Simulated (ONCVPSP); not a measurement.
**Pm: ONCV pseudisation with PBE, scalar-relativistic reference atom.**

ONCVPSP 4.0.1 input, shortened (lines: element, Z, core and valence counts, functional; n l f; lmax; l rc ep ncon nbas qcut; lloc lpopt rc5 dvloc0; l nproj debl; icmod fcfact rcfact), PBE, scalar-relativistic:

```
  Pm 61.00   11    3        4      upf
    1    0    2.00
    2    0    2.00
    2    1    6.00
    3    0    2.00
    3    1    6.00
    3    2   10.00
    4    0    2.00
    4    1    6.00
    4    2   10.00
    5    0    2.00
    5    1    6.00
    4    3    5.00
    5    2    1.00
    6    0    1.00
    3
    0    3.60    0.00    5    8    2.30
    1    3.30    0.41    4    7    2.50
    2    3.45    0.00    4    8    4.60
    3    1.65    0.00    5   10    8.70
    4    5    1.45    1.00
    0    2    3.70
    1    2    0.90
    2    2    2.40
    3    1    1.80
    3    3.75    1.45
```

Q: Does this generation succeed?

A: No. ONCVPSP 4.0.1 stopped with "sratom123: lschfb convergence ERROR n,l,iter= 4 3 4": the all-electron bound-state solver failed for one shell.

Timing: the ONCVPSP run behind this lasted 0.05 s of wall time on one thread (processor not recorded).
